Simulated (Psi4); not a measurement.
Input for Psi4:
```
memory 2 GB

molecule {
3 1
F    -0.00000000   -0.00000000   -1.32970099
Ge    0.00000000    0.00000000    0.37397840
}

set {
  basis sto-3g
}

energy('r2scan')
print_variables()
```

### Question
Predict the total energy from R2SCAN/STO-3G in Psi4 1.11.

### Answer
-2149.4890 Eh

### Question
Give the number of basis functions at the level R2SCAN/STO-3G.

### Answer
23
